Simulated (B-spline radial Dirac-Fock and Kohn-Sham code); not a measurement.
Model: Dirac-Fock energy differences between relaxed states, corrected for Breit and QED terms. Program: a B-spline atomic structure program. Free neutral atoms.

Question: Order these X-ray lines by photon energy, lowest first.
A. Cf Lβ6
B. Ra Lβ4
C. Lu Lβ3
D. Fr Lβ5
E. Th Lβ1
F. Pb Lβ4

Answer: C (8849.0 eV), F (12307.9 eV), B (14748.6 eV), D (14969.1 eV), E (16199.6 eV), A (18084.7 eV).

Values without a named source are computed, but for edge energies of neutral atoms, which are taken from tables.
